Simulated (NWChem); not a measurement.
System: CH₅BF₂O; SMILES of its parts CO.FBF

```xyz
10

B      0.0024     0.8236     0.4555
H      0.0464     1.1836     1.6176
F      1.1385     0.9944    -0.2800
F     -1.1410     1.0377    -0.2401
C     -0.0389    -1.6555    -0.5382
O     -0.0402    -0.8778     0.6620
H      0.8934    -1.5055    -1.1006
H     -0.8853    -1.2918    -1.1311
H     -0.1854    -2.7144    -0.2868
H      0.6960    -1.1246     1.2373
```
Atoms are numbered in this order, from 1.

Computed with NWChem. Medium grid unless said otherwise, to which SCAN and Minnesota functionals are sensitive. The geometry was optimised at PBE0/def2-SVP. Hybrids' shares of exact exchange are those that their runs print; pure functionals count as 0. The functionals differ in more than this share.

| row | share of exact exchange | orbital gap (eV) |
|---|---|---|
| PBE/def2-SVP | 0.00 | 6.77 |
| TPSS/def2-SVP | 0.00 | 7.30 |
| B3LYP/def2-SVP | 0.20 | 8.82 |
| M05-2X/def2-SVP | 0.56 | withheld |
| Hartree-Fock/def2-SVP | 1.00 | 16.93 |

Question: Fit a straight line of the last column on the one before it, predict the withheld value, and compare with the run.

Answer: 
1. Means of the 4 shown rows: x = 0.300, y = 9.955. Slope Σ(x − x̄)(y − ȳ)/Σ(x − x̄)² = 6.748/0.6800 = 9.924; intercept 6.978.
2. The shown rows scatter about the line by 0.205 (root mean square); the largest residual is +0.32, at TPSS/def2-SVP.
3. At x = 0.56 (M05-2X/def2-SVP; inside the shown range) the line gives 12.54.
4. The run gives 12.26, -0.28 from the line, 1.4 times the scatter.
